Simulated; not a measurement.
The numbers below are computed, except where a source is named.
Cf55+, 43 electrons, occupied as [Kr] 4d7.

Level of theory: scalar-relativistic Kohn-Sham, LB94 model potential, spin-polarised, spherical densities, finite nucleus; open shells are filled with parallel spins first (spin-orbit coupling, left out, can overturn this in heavy ions); Fermi nuclear charge, rms radius 5.84 fm (estimated from 0.836 A^(1/3) + 0.57 fm) (a radial shooting solver on a logarithmic mesh with Libxc functionals).

Energy parts (eV):
part                   energy
kinetic            1022497.66
electron-nucleus  -2009371.10
Hartree             163707.86
(The LB94 potential has no energy functional, so no total or exchange-correlation energy is given.)

Orbitals (lengths in bohr, moments of r in powers of bohr):
[
 {"orbital": "1s up", "occ.": "1", "eigenvalue (eV)": "-138838.4", "<1/r>": "138.2", "<r>": "0.01238"},
 {"orbital": "1s down", "occ.": "1", "eigenvalue (eV)": "-138838.6", "<1/r>": "138.2", "<r>": "0.01238"},
 {"orbital": "2s up", "occ.": "1", "eigenvalue (eV)": "-29011.55", "<1/r>": "32.63", "<r>": "0.05190"},
 {"orbital": "2s down", "occ.": "1", "eigenvalue (eV)": "-29010.21", "<1/r>": "32.63", "<r>": "0.05189"},
 {"orbital": "2p up", "occ.": "3", "eigenvalue (eV)": "-24095.72", "<1/r>": "26.26", "<r>": "0.04925"},
 {"orbital": "2p down", "occ.": "3", "eigenvalue (eV)": "-24094.60", "<1/r>": "26.26", "<r>": "0.04925"},
 {"orbital": "3s up", "occ.": "1", "eigenvalue (eV)": "-9602.933", "<1/r>": "12.06", "<r>": "0.1331"},
 {"orbital": "3s down", "occ.": "1", "eigenvalue (eV)": "-9601.383", "<1/r>": "12.05", "<r>": "0.1331"},
 {"orbital": "3p up", "occ.": "3", "eigenvalue (eV)": "-8248.826", "<1/r>": "10.30", "<r>": "0.1381"},
 {"orbital": "3p down", "occ.": "3", "eigenvalue (eV)": "-8247.619", "<1/r>": "10.30", "<r>": "0.1382"},
 {"orbital": "3d up", "occ.": "5", "eigenvalue (eV)": "-7207.400", "<1/r>": "9.476", "<r>": "0.1258"},
 {"orbital": "3d down", "occ.": "5", "eigenvalue (eV)": "-7204.536", "<1/r>": "9.472", "<r>": "0.1258"},
 {"orbital": "4s up", "occ.": "1", "eigenvalue (eV)": "-4355.530", "<1/r>": "5.681", "<r>": "0.2706"},
 {"orbital": "4s down", "occ.": "1", "eigenvalue (eV)": "-4349.197", "<1/r>": "5.689", "<r>": "0.2704"},
 {"orbital": "4p up", "occ.": "3", "eigenvalue (eV)": "-3871.102", "<1/r>": "5.011", "<r>": "0.2873"},
 {"orbital": "4p down", "occ.": "3", "eigenvalue (eV)": "-3864.150", "<1/r>": "5.016", "<r>": "0.2871"},
 {"orbital": "4d up", "occ.": "5", "eigenvalue (eV)": "-3460.433", "<1/r>": "4.641", "<r>": "0.2864"},
 {"orbital": "4d down", "occ.": "2", "eigenvalue (eV)": "-3453.947", "<1/r>": "4.647", "<r>": "0.2862"}
]

The highest occupied level is 4d down at -3453.9 eV. The electron density at the nucleus is 1.15e+07 e/bohr^3 (large components only). Spin moment in Bohr magnetons: 3. The spin density at the nucleus is -102.9 e/bohr^3 (1s 14.5, 2s -157.1, 3s 231.8, 4s -192.1). The density falls to 0.001 e/bohr^3 at r = 0.81 bohr.

Timing: the run behind this took 0.23 s (wall time) on one thread (processor not recorded).
